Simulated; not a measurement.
Reaction (ligand exchange at the Nb–C bond): `[CH3][Nb]([OH])([F])=[S]` + NH₃ → `[NH2][Nb]([OH])([F])=[S]` + CH₄

Gas-phase electronic energies from the program, PBE0-D4/def2-TZVP geometries. CCSD(T)/CBS is the MP2 limit (def2-TZVPP, def2-QZVPP) plus CCSD(T) − MP2 in def2-TZVPP, frozen cores. This one scheme is used for every species. DFT in def2-TZVPP. HSE06 is defined as in plane-wave codes. Elements past krypton have def2 core potentials. For Nb outer-core shells are correlated without core-valence functions, which leaves a few kJ/mol of doubt a bond. One conformer a species, not always the lowest.

`[CH3][Nb]([OH])([F])=[S]`:

```xyz
9

C    -0.660    0.095   -1.205
Nb    0.645   -0.267    0.441
O    -0.410   -0.155    1.982
F     1.459   -1.923    0.178
S     2.052    1.341    0.369
H    -1.140    1.074   -1.126
H    -0.101    0.061   -2.145
H    -1.432   -0.684   -1.215
H    -0.411    0.457    2.720
```

NH₃:

Z-matrix (Å, degrees):
```
N
H 1 1.013
H 1 1.013 2 107.1
H 1 1.013 2 107.1 3 -114.5
```

`[NH2][Nb]([OH])([F])=[S]`:

Z-matrix (Å, degrees):
```
Nb
O 1 1.882
F 1 1.871 2 108.4
N 1 1.948 2 109.1 3 119.8
S 1 2.142 2 111.8 3 -123.3
H 2 0.959 1 131.4 3 123.2
H 4 1.009 1 126.3 2 126.8
H 4 1.012 1 122.7 2 -49.4
```

CH₄:

Cartesian coordinates in Å:
```
C 0.000 0.000 0.000
H 0.944 -0.272 0.471
H -0.364 0.933 0.430
H -0.732 -0.789 0.171
H 0.152 0.128 -1.071
```

```tsv
level	ΔE (kJ/mol)	difference from CCSD(T)/CBS
revPBE-D4	-104.3	-4.2
BLYP-D4	-109.2	-9.1
r2SCANh-D4	-105.5	-5.4
BHLYP-D4	-106.8	-6.7
B2PLYP	-107.7	-7.6
HSE06	-102.0	-1.9
HF/def2-SVP	-116.3	-16.2
HF/def2-QZVPP	-106.0	-5.9
MP2/CBS(def2)	-103.5	-3.4
CCSD/CBS(def2)	-98.8	1.3
CCSD(T)/CBS	-100.1	0
```

Largest T1 diagnostic among the species: 0.023, so the coupled-cluster value is less sure than usual.

Leaving LDA and LC-ωPBE aside and taking each functional with its dispersion term where it has one, the values, not all of them listed here, spread over 7.4 kJ/mol, from CAM-B3LYP-D4 to HSE06-D4. At CCSD(T), def2-SVP lies −16.5 kJ/mol from the extrapolated value and def2-TZVPP −1.3 kJ/mol.

CCSD(T)/CBS has its own doubt, a few kJ/mol and more with outer-core shells, so smaller differences from it don't rank the levels.

Wall-clock times of runs on species here (4 to 9 atoms): BLYP-D4/def2-TZVPP single point (4 runs), 0.25 to 1.8 s each on 2 to 4 threads; CAM-B3LYP-D4/def2-TZVPP single point (4 runs), 0.35 to 2.4 s each on 2 to 4 threads; LC-wPBE/def2-TZVPP single point (2 runs), 0.75 to 2 s each on 2 to 4 threads; r2SCANh-D4/def2-TZVPP single point (4 runs), 0.7 to 3.5 s each on 2 to 4 threads; CCSD(T)/def2-QZVPP single point (2 runs), 4.8 to 10 s each on 2 threads; CCSD(T)/def2-TZVPP single point (4 runs), 0.55 to 86 s each on 2 to 4 threads. They ran on AMD EPYC 7R13 or Intel Xeon 6975P-C (where recorded). Some hosts were shared, and the program was a development build.
